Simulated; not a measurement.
Geometry optimisation, DFT LDA, scalar-relativistic, plane waves, PAW.

Input file:

```yaml
crystal:
  lattice:
    - [7.67918, 0.0, 0.0]
    - [0.0, 15.358359, 0.0]
    - [0.0, 0.0, 18.614362]
  atoms:
    - { symbol: H, position: [0.409392, 0.0, 0.053722] }
    - { symbol: H, position: [0.090608, 0.0, 0.053722] }
    - { symbol: H, position: [0.909392, 0.0, 0.053722] }
    - { symbol: H, position: [0.590608, 0.0, 0.053722] }
    - { symbol: H, position: [0.409392, 0.25, 0.053722] }
    - { symbol: H, position: [0.090608, 0.25, 0.053722] }
    - { symbol: H, position: [0.909392, 0.25, 0.053722] }
    - { symbol: H, position: [0.590608, 0.25, 0.053722] }
    - { symbol: H, position: [0.409392, 0.5, 0.053722] }
    - { symbol: H, position: [0.090608, 0.5, 0.053722] }
    - { symbol: H, position: [0.909392, 0.5, 0.053722] }
    - { symbol: H, position: [0.590608, 0.5, 0.053722] }
    - { symbol: H, position: [0.409392, 0.75, 0.053722] }
    - { symbol: H, position: [0.090608, 0.75, 0.053722] }
    - { symbol: H, position: [0.909392, 0.75, 0.053722] }
    - { symbol: H, position: [0.590608, 0.75, 0.053722] }
    - { symbol: Si, position: [0.25, 0.0, 0.1002183] }
    - { symbol: Si, position: [0.75, 0.0, 0.1002183] }
    - { symbol: Si, position: [0.25, 0.25, 0.1002183] }
    - { symbol: Si, position: [0.75, 0.25, 0.1002183] }
    - { symbol: Si, position: [0.25, 0.5, 0.1002183] }
    - { symbol: Si, position: [0.75, 0.5, 0.1002183] }
    - { symbol: Si, position: [0.25, 0.75, 0.1002183] }
    - { symbol: Si, position: [0.75, 0.75, 0.1002183] }
    - { symbol: Si, position: [0.25, 0.125, 0.1731459] }
    - { symbol: Si, position: [0.75, 0.125, 0.1731459] }
    - { symbol: Si, position: [0.25, 0.375, 0.1731459] }
    - { symbol: Si, position: [0.75, 0.375, 0.1731459] }
    - { symbol: Si, position: [0.25, 0.625, 0.1731459] }
    - { symbol: Si, position: [0.75, 0.625, 0.1731459] }
    - { symbol: Si, position: [0.25, 0.875, 0.1731459] }
    - { symbol: Si, position: [0.75, 0.875, 0.1731459] }
    - { symbol: Si, position: [0.0, 0.125, 0.2460734] }
    - { symbol: Si, position: [0.5, 0.125, 0.2460734] }
    - { symbol: Si, position: [0.0, 0.375, 0.2460734] }
    - { symbol: Si, position: [0.5, 0.375, 0.2460734] }
    - { symbol: Si, position: [0.0, 0.625, 0.2460734] }
    - { symbol: Si, position: [0.5, 0.625, 0.2460734] }
    - { symbol: Si, position: [0.0, 0.875, 0.2460734] }
    - { symbol: Si, position: [0.5, 0.875, 0.2460734] }
    - { symbol: Si, position: [0.0, 0.0, 0.319001] }
    - { symbol: Si, position: [0.5, 0.0, 0.319001] }
    - { symbol: Si, position: [0.0, 0.25, 0.319001] }
    - { symbol: Si, position: [0.5, 0.25, 0.319001] }
    - { symbol: Si, position: [0.0, 0.5, 0.319001] }
    - { symbol: Si, position: [0.5, 0.5, 0.319001] }
    - { symbol: Si, position: [0.0, 0.75, 0.319001] }
    - { symbol: Si, position: [0.5, 0.75, 0.319001] }
    - { symbol: Si, position: [0.25, 0.0484534, 0.3897797] }
    - { symbol: Si, position: [0.75, 0.0484534, 0.3897797] }
    - { symbol: Si, position: [0.25, 0.2015466, 0.3704398] }
    - { symbol: Si, position: [0.75, 0.2015466, 0.3704398] }
    - { symbol: Si, position: [0.25, 0.5484534, 0.3897797] }
    - { symbol: Si, position: [0.75, 0.5484534, 0.3897797] }
    - { symbol: Si, position: [0.25, 0.7015466, 0.3704398] }
    - { symbol: Si, position: [0.75, 0.7015466, 0.3704398] }
    - { symbol: H, position: [0.25, 0.2344901, 0.4434405] }
    - { symbol: H, position: [0.75, 0.2344901, 0.4434405] }
    - { symbol: H, position: [0.25, 0.5155099, 0.4627804] }
    - { symbol: H, position: [0.75, 0.5155099, 0.4627804] }
    - { symbol: H, position: [0.25, 0.7344901, 0.4434405] }
    - { symbol: H, position: [0.75, 0.7344901, 0.4434405] }
    - { symbol: W, position: [0.0037963, 0.3730481, 0.5073696] }
    - { symbol: F, position: [0.0037963, 0.3730481, 0.4090584] }
    - { symbol: F, position: [-0.1894768, 0.3033423, 0.5073696] }
    - { symbol: F, position: [0.143208, 0.2764116, 0.5073696] }
    - { symbol: F, position: [0.1970693, 0.442754, 0.5073696] }
    - { symbol: F, position: [-0.1356155, 0.4696846, 0.5073696] }
    - { symbol: F, position: [0.0037963, 0.3730481, 0.6056808] }
basis:
  ecutwfc: 420.0
kpoints:
  mp_grid: { grid: [2, 1, 1] }
hamiltonian:
  xc: lda
  pseudopotentials: { kind: paw, paw: { folder: soft_1 } }
scf:
  occupations: { method: gaussian, width: 0.02 }
  lower_state_search: "off"
relax:
  f_tol: 0.03
  max_steps: 60
  adjacent_minimum: "off"
  constraints:
    - { sites: [0, 1, 2, 3, 4, 5, 6, 7, 8, 9, 10, 11, 12, 13, 14, 15, 16, 17, 18, 19, 20, 21, 22, 23] }
```

Run as:

```bash
$ dft run input.yaml --threads 4 --pin off --max-ram 10240MiB --backend cpu --events-out ev --progress --plain --runs-dir out
```

Q: Where does it end, and by what steps?

A: The forces met the threshold. The force dipped under the threshold on the way, but the program's further checks kept it going. Limits of this set-up: coarse k mesh, slab without dipole correction, no dispersion correction for a molecule that may bind weakly, PAW files made for another functional. After 15 steps the energy has fallen by 4.891 eV; F66 moved furthest, 1.29 Å.

```tsv
step	energy less start (eV)	largest force component (eV/Å)	accepted
0	0.0000	3.154	yes
1	-2.9866	1.247	yes
2	-4.1098	0.615	yes
3	-4.5397	0.252	yes
4	-4.7196	0.135	yes
5	-4.8073	0.092	yes
6	-4.8389	0.133	yes
7	-4.8252	0.429	no
8	-4.8473	0.061	yes
9	-4.8545	0.071	yes
10	-4.8649	0.198	yes
11	-4.8717	0.428	yes
12	-4.8846	0.190	yes
13	-4.8805	0.157	no
14	-4.8897	0.020	yes
15	-4.8909	0.018	yes
```

```xyz
69
Lattice="7.6792 0.0000 0.0000 0.0000 15.3584 0.0000 0.0000 0.0000 18.6144" Properties=species:S:1:pos:R:3
H 3.144 0.000 1.000
H 0.696 0.000 1.000
H 6.983 0.000 1.000
H 4.535 0.000 1.000
H 3.144 3.840 1.000
H 0.696 3.840 1.000
H 6.983 3.840 1.000
H 4.535 3.840 1.000
H 3.144 7.679 1.000
H 0.696 7.679 1.000
H 6.983 7.679 1.000
H 4.535 7.679 1.000
H 3.144 11.519 1.000
H 0.696 11.519 1.000
H 6.983 11.519 1.000
H 4.535 11.519 1.000
Si 1.920 0.000 1.865
Si 5.759 0.000 1.865
Si 1.920 3.840 1.865
Si 5.759 3.840 1.865
Si 1.920 7.679 1.865
Si 5.759 7.679 1.865
Si 1.920 11.519 1.865
Si 5.759 11.519 1.865
Si 1.917 1.920 3.157
Si 5.764 1.920 3.156
Si 1.915 5.762 3.243
Si 5.763 5.762 3.243
Si 1.915 9.598 3.131
Si 5.760 9.598 3.131
Si 1.918 13.433 3.234
Si 5.760 13.434 3.235
Si 0.001 1.947 4.459
Si 3.841 1.934 4.440
Si -0.001 5.776 4.633
Si 3.839 5.778 4.616
Si -0.002 9.585 4.421
Si 3.837 9.592 4.410
Si 0.000 13.385 4.606
Si 3.838 13.384 4.600
Si 0.004 0.023 5.843
Si 3.835 0.019 5.836
Si 0.000 3.784 5.894
Si 3.840 3.778 5.854
Si -0.002 7.775 5.890
Si 3.837 7.780 5.868
Si -0.002 11.399 5.878
Si 3.838 11.401 5.874
Si 1.923 0.842 6.766
Si 5.755 0.845 6.740
Si 1.933 3.175 7.032
Si 5.748 3.174 7.031
Si 1.923 8.397 7.065
Si 5.751 8.398 7.064
Si 1.920 10.788 7.063
Si 5.756 10.789 7.062
H 1.976 3.574 8.475
H 5.705 3.562 8.478
H 1.950 7.894 8.480
H 5.720 7.897 8.479
H 1.922 11.311 8.471
H 5.753 11.311 8.471
W 0.001 5.675 10.042
F -0.034 5.713 8.175
F -1.837 5.655 10.037
F 0.019 3.830 10.010
F 1.837 5.698 9.964
F -0.019 7.520 10.061
F 0.038 5.651 11.880
```

Whether the end is a true minimum wasn't checked by a vibrational analysis.

Run time: 4.7 min on 4 threads of Arm Neoverse V2 (shared host), peak memory 4 GiB.
